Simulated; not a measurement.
**Telling isomers of CH5FNSi− apart by their spectra**

These gas-phase data were calculated for one isomer of CH5FNSi− at r2SCAN-D4/def2-SVPD (harmonic, unscaled wavenumbers; equilibrium rotational constants with average atomic masses):

| Quantity | Value |
| --- | --- |
| rotational constants | 14.5, 3.257, 2.916 GHz |
| all wavenumbers above 1500 cm⁻¹ | 2856, 2815, 2771, 2126, 1987 |

Candidates:

(1) `C[N-][SiH2]F`, a singlet
(2) `C[Si@H]([NH-])F`, a singlet

Problem. Assign the data to one candidate and say why.

Solution. Candidate (1). No mode falls between 3250 and 3800 cm⁻¹, where the N–H stretch of (2) would stand.

The same quantities for all candidates:

```
     rotational constants (GHz)   wavenumbers above 1500 cm⁻¹  E above the lowest, r2SCAN-D4/def2-SVPD (kcal/mol)
(1)          14.5, 3.257, 2.916  2856, 2815, 2771, 2126, 1987                                                17.3
(2)           6.622, 5.65, 3.48  3530, 3094, 3081, 2988, 2089                                                 0.0
```

Each candidate is one conformer. Programs: an electronic-structure code.

Time and hardware: 4 timed runs behind this (inputs of 9 atoms) needed 34 s to 3.1 min of wall time each, on 2 threads of Arm Neoverse N1. Launch command: `dft run input.yaml --threads 2 --pin off --max-ram 4350MiB --events-out events.jsonl --progress --plain --runs-dir runs`. The hosts were shared, so the times are rough. The program was a development build.
